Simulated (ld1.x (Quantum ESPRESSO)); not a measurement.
**Scattering properties, PAW potential for aluminium**

aluminium (Al), PAW, made with ld1.x (Quantum ESPRESSO) 7.5 (PBE, non-relativistic). Core [Ne], reference 3s2 3p1. Waves: 3s (bound): rcut 1.30, rcutus 1.70 bohr; 3s channel at 1.15 Ry: rcut 1.30, rcutus 1.70 bohr; 3p (bound): rcut 1.60, rcutus 1.75 bohr; 3p channel at 0.2 Ry: rcut 1.60, rcutus 1.75 bohr; 3d channel at 0.45 Ry: rcut 1.70, rcutus 1.85 bohr; 3d channel at 1.45 Ry: rcut 1.70, rcutus 1.85 bohr. Local part: all-electron potential smoothed inside 1.65 bohr (lloc = -1). Core correction: Bessel-smoothed model core inside 1.55 bohr. Augmentation charge: BESSEL, radius 1.00 bohr.

The phase is arctan(r·u′/u) with u = r·R(r), unwrapped; energies in Ry, scanned from -3 to 5 Ry. A pole is an energy at which the radial function vanishes at the test radius. The pseudo phase is shifted by a multiple of π to meet the all-electron one at the reference energy, and phase errors are pseudo minus all-electron; the curves can meet again beyond the range given. Levels narrower than the energy grid can be missing from the lists of poles.

Question: For each channel, where are the poles, and over which energies does the pseudopotential scatter like the atom?

Answer:

| channel | radius (bohr) | reference energy (Ry) | poles, all-electron | poles, pseudo | unbroken range about the reference energy with phases within 0.05 rad | phase error 1 Ry above the reference energy (rad) |
| --- | --- | --- | --- | --- | --- | --- |
| s | 2.00 | -0.57 | 3.12 | 2.99, 3.87 | below 3.4 | -0.000 |
| p | 2.00 | -0.20 | 3.95 | 0.86, 4.41 | below 0.8 | -0.022 |
| d | 2.00 | 0.45 | 4.14 | 4.15 | the whole range | +0.000 |

Phases in the d channel:

```tsv
E (Ry)	all-electron	pseudo
-3.00	1.300	1.300
-2.52	1.280	1.280
-2.04	1.254	1.255
-1.56	1.222	1.222
-1.08	1.179	1.179
-0.60	1.117	1.117
-0.12	1.023	1.023
0.36	0.862	0.862
0.84	0.546	0.546
1.32	-0.075	-0.075
1.80	-0.763	-0.763
2.28	-1.141	-1.141
2.76	-1.331	-1.331
3.24	-1.443	-1.443
3.72	-1.519	-1.518
4.20	-1.577	-1.576
4.68	-1.626	-1.625
```

Time and hardware: the run behind this took 0.59 s of wall time on one thread (processor not recorded).
